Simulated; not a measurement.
`[F][GeH2][C](F)(F)F` + `OBF` → `FBOC(F)(F)F` + `[F][GeH3]` at 700 K and 1 bar (substitution at a C–Ge bond).

Gas-phase electronic energies from the program, PBE0-D4/def2-TZVP geometries. CCSD(T)/CBS is the MP2 limit (def2-TZVPP, def2-QZVPP) plus CCSD(T) − MP2 in def2-TZVPP, frozen cores. This one scheme is used for every species. For Ge outer-core shells are correlated without core-valence functions, which leaves a few kJ/mol of doubt a bond. Scalar relativity is left out up to krypton. One conformer a species, not always the lowest.

```tsv
species	CCSD(T)/CBS energy (Eh)	H − E (kJ/mol)	S (J/(mol·K))
`[F][GeH2][C](F)(F)F`	-2514.55457	158.7	470.4
`OBF`	-201.07426	116.8	306.1
`FBOC(F)(F)F`	-537.90160	163.1	444.4
`[F][GeH3]`	-2177.72589	105.3	308.2
```

H − E and S are ideal-gas, rigid-rotor, harmonic terms from PBE0-D4/def2-TZVP, for one conformer and one mirror image of each species. 1 Eh = 2625.50 kJ/mol, R = 8.31446 J/(mol·K).

By hand: ΔE, ΔH, ΔS and ΔG.

ΔE = (-537.90160) + (-2177.72589) − (-2514.55457) − (-201.07426) = 0.00134 Eh = 3.5 kJ/mol. Δ(H − E) = 163.1 + 105.3 − 158.7 − 116.8 = -7.1, so ΔH = -3.6 kJ/mol. ΔS = 444.4 + 308.2 − 470.4 − 306.1 = -23.9 J/(mol·K). ΔG = -3.6 − 700 × (-23.9)/1000 = 13.1 kJ/mol.

By hand: the equilibrium constant, and the temperature at which ΔG would vanish if ΔH and ΔS stayed fixed.

log₁₀ K = −ΔG/(RT ln 10) = -1.0. ΔG = 0 at ΔH/ΔS = 151 K, though so small a ΔH makes that figure unsure.

TΔS isn't small against ΔH here. A doubt of 5 kJ/mol in ΔE shifts log₁₀ K by 0.4 here. Other conformers and mirror images would add mixing entropy, several J/(mol·K) or more a flexible species. Modes under 60 cm⁻¹, often nearly free rotors, make the harmonic entropy too high. These are equilibria of isolated gas molecules and say nothing of rates. Largest T1 diagnostic: 0.013 (customary marks: 0.02 for closed shells, 0.045 for open ones).

Wall times of runs on species here (5 to 8 atoms): PBE0-D4/def2-TZVPP single point (4 runs), 1.6 to 2.8 s each on 2 to 4 threads; PBE0-D4/def2-TZVP relaxation (4 runs), 8.5 to 29 s each on 2 to 4 threads; PBE0-D4/def2-TZVP vibrational analysis (4 runs), 33 s to 2.3 min each on 2 to 4 threads; CCSD(T)/def2-QZVPP single point, 80 s on 2 threads. They ran on Arm Neoverse V1 or Intel Xeon Platinum 8488C (where recorded). Some hosts were shared, and the program was a development build.
